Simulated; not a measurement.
Values are calculated unless marked as measured or tabulated.
Po17+, configuration [Kr] 4d10 4f14 5s2 5p5. Code: a radial shooting solver on a logarithmic mesh with Libxc functionals. Model: scalar-relativistic Kohn-Sham, r2SCAN, spin-polarised, spherical densities, finite nucleus; open shells are filled with parallel spins first (spin-orbit coupling, left out, can overturn this in heavy ions); meta-GGA in the generalised Kohn-Sham scheme; Fermi nuclear charge, rms radius 5.5628 fm.

Unscreened Slater integrals over Kohn-Sham orbitals (cm^-1). They are taken over the spin-up orbitals.

F0(5p,5p): 235450
F2(5p,5p): 128220
F0(5p,5s): 245240
G1(5p,5s): 165930
F0(5p,4f): 286720
F2(5p,4f): 93977
G2(5p,4f): 31693
G4(5p,4f): 28569
F0(5s,5s): 257030
F0(5s,4f): 307750
G3(5s,4f): 38654
F0(4f,4f): 475780
F2(4f,4f): 242580
F4(4f,4f): 155950
F6(4f,4f): 113330

Derived for the open shells (J is the average intra-shell exchange parameter used in DFT+U). 5p: J = F2/5 = 25640 cm^-1.

Timing: the run behind this took 0.24 s (wall time) on one thread (processor not recorded).
